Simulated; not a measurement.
Computed with an electronic-structure code on PBE0-D4/def2-TZVP structures; ΔE is electronic, products minus reactants. CCSD(T)/CBS adds triple-zeta CCSD(T) − MP2 to the extrapolated MP2 energy (def2 sets, frozen cores). Functionals use def2-TZVPP. B3LYP here is the variant with VWN-RPA as its local correlation; programs differ in this. Elements past krypton have def2 core potentials. For Br, In outer-core shells are correlated without core-valence functions, which leaves a few kJ/mol of doubt a bond. Scalar relativity is left out up to krypton. Each species was taken in one conformer, which may not be the lowest.

`BN(C)CC` + `[OH][InH][Br]` → `C[O][InH][Br]` + `BN(C)C`  (substitution at a C–C bond)

```tsv
level	ΔE (kJ/mol)	difference from CCSD(T)/CBS
LDA (SPW92)	54.4	-1.3
PBE-D4	49.5	-6.2
revPBE-D4	51.0	-4.7
BLYP-D4	43.1	-12.6
CAM-B3LYP-D4	47.8	-7.9
ωB97X-V	50.1	-5.6
ωB97M-V	53.4	-2.3
PBE	48.4	-7.3
revPBE	45.8	-9.9
B3LYP	44.4	-11.3
r2SCAN0	53.2	-2.5
LC-ωPBE	53.5	-2.2
HF/def2-SVP	31.2	-24.5
CCSD/def2-TZVPP	53.0	-2.7
MP2/def2-QZVPP	60.0	4.3
SCS-MP2/def2-QZVPP	54.8	-0.9
CCSD(T)/CBS	55.7	0
```

Largest T1 diagnostic among the species: 0.014.

In def2-TZVPP, CCSD(T) changes the Hartree–Fock value by +11.2 kJ/mol (the triples alone add +0.5 kJ/mol) and MP2 changes it by +16.4 kJ/mol. At CCSD(T), def2-SVP lies −12.6 kJ/mol from the extrapolated value and def2-TZVPP −2.3 kJ/mol.

CCSD(T)/CBS has its own doubt, a few kJ/mol and more with outer-core shells, so smaller differences from it don't rank the levels.

Wall times of runs on species here (5 to 15 atoms): revPBE-D4/def2-TZVPP single point (4 runs), 1.1 to 7.5 s each; PBE0-D4/def2-TZVP vibrational analysis (4 runs), 70 s to 17 min each. They ran on 2 to 4 threads of Intel Xeon at 2.5 GHz (where recorded). Some hosts were shared, so the times are rough. The program was a development build.
